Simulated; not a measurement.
Values are calculated unless marked as measured or tabulated.
Excited configurations of Cf I: one electron is placed in a higher orbital outside [Rn] 5f10 7s1. The ground configuration is [Rn] 5f10 7s2. Code: a radial shooting solver on a logarithmic mesh with Libxc functionals. Model: scalar-relativistic Kohn-Sham, BLYP, spin-unpolarised, spherical densities, finite nucleus; Fermi nuclear charge, rms radius 5.84 fm (estimated from 0.836 A^(1/3) + 0.57 fm). Excitation = E - E(ground); binding = E(ion) - E, where the ion is the core of charge +1; n* = 1/sqrt(2 binding) in atomic units, and the quantum defect is n - n*.

outer orbital  excitation (eV)  binding (eV)     n*  quantum defect  eigenvalue (eV)  <r> (bohr)
6d                       3.215         3.356  2.014           3.986           -0.753       4.223
7p                       3.297         3.274  2.039           4.961           -1.515       5.953

Estimate the row for 7d.

Answer. excitation (eV) 5.239; binding (eV) 1.332; n* 3.196; quantum defect 3.804; eigenvalue (eV) -0.594; <r> (bohr) 12.50. The Delta-SCF ionisation energy is 6.571 eV (NIST Atomic Spectra Database: 6.282 eV, measured). Self-interaction in the functional shifts the binding energies and quantum defects, so they are the method's values and not measured ones. Spin polarisation and multiplet splitting are left out, so open shells lie too high by an amount that depends on their filling. Spin-orbit splitting is averaged out at the scalar-relativistic level.

Beside tabulated values, note that spin-unpolarised runs miss the spin-polarisation part of the exchange energy of open shells, and scalar-relativistic runs lack spin-orbit coupling.

Time and hardware: 5 timed runs behind this needed 0.19 to 0.59 s of wall time each (median 0.21 s), on one thread (processor not recorded).
